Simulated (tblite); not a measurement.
Run record: tight-binding relaxation, `CC#[N+][BH2-][C@@H]1CC[C@@H]1F`.

Computed with GFN2-xTB geometry optimisation, gas phase (tblite 0.8.0). Start geometry: from a force field or distance geometry. A driver script takes a list of jobs; this job's settings line and coordinates (Å) are shown.

Command:
```bash
OMP_NUM_THREADS=1 python probes_run.py task.json out
```

Input:
```
{"job": {"kind": "relax", "xc": "GFN2-xTB", "basis": "xTB"}, "charge": 0, "multiplicity": 1}
C      4.089100     0.240700    -0.675200
C      2.656100    -0.145700    -0.572200
N      1.546200    -0.475200    -0.481300
B      0.117000    -0.893900    -0.385200
C     -0.722900     0.335700     0.144100
C     -1.697900    -0.148200     1.198700
C     -2.839200     0.409700     0.409100
C     -1.917600     0.540500    -0.776100
F     -2.020200    -0.531200    -1.652800
H      4.735700    -0.666800    -0.552700
H      4.362700     0.954500     0.100600
H      4.290500     0.598600    -1.708200
H     -0.309400    -1.319600    -1.390800
H      0.040700    -1.808600     0.413200
H     -0.170000     1.263400     0.365600
H     -1.732800    -1.245200     1.229900
H     -1.574600     0.333300     2.207600
H     -3.257100     1.363400     0.794500
H     -3.635500    -0.339400     0.168200
H     -1.966000     1.544300    -1.249700
```

Output:
```
step      E/eV     max force
  0    -741.96202    2.356
  1    -742.27938    1.749
  2    -742.49319    1.172
  3    -742.56580    5.046
  4    -742.71378    1.345
  5    -742.76654    0.626
  6    -742.83574    0.353
  7    -742.85733    0.387
  8    -742.87723    0.327
  9    -742.89259    0.278
... (144 lines left out)
154    -743.16266    0.035
155    -743.16282    0.026
156    -743.16292    0.028
157    -743.16302    0.028
158    -743.16310    0.024
159    -743.16316    0.013
160    -743.16319    0.012
161    -743.16320    0.016
162    -743.16321    0.012
163    -743.16321    0.010
```

«max force» is the largest atomic force in eV/Å.

Problem. From which step on does the largest force stay under 0.1 eV/Å, and how much energy is left to gain from there?

Solution. From step 149 (0.055 eV/Å), 3.4 meV above the end.

Main results: energy lowered by 27.7 kcal/mol over 163 steps; largest atomic force 0.010 eV/Å at the end.

Problem. Where do the atoms end?

Solution. 1.175 Å rms from the input after alignment:
```
atom  x, y, z in Å
C1     3.4224    0.2976   -1.4117
C2     2.3423   -0.2781   -0.6740
N3     1.4694   -0.7463   -0.0935
B4     0.2383   -1.2283    0.5513
C5    -0.6644    0.1161    0.8518
C6    -2.1596   -0.1969    1.0768
C7    -2.4578    0.3003   -0.3454
C8    -1.0801    0.9555   -0.3651
F9    -0.3552    0.7957   -1.5383
H10    4.2155   -0.4374   -1.5488
H11    3.8185    1.1605   -0.8764
H12    3.0532    0.6185   -2.3862
H13   -0.2639   -1.9622   -0.2405
H14    0.5624   -1.7728    1.5598
H15   -0.2094    0.7175    1.6423
H16   -2.3987   -1.2384    1.2752
H17   -2.6187    0.4282    1.8419
H18   -3.3152    0.9578   -0.4801
H19   -2.5080   -0.5140   -1.0640
H20   -1.0961    2.0371   -0.1879
```

Problem. How long does this job take on an Arm Neoverse N1 with one thread, on a shared host?

Solution. About 2.0 s.
Labels such as C1 count atoms from 1, the log's own numbers from 0.
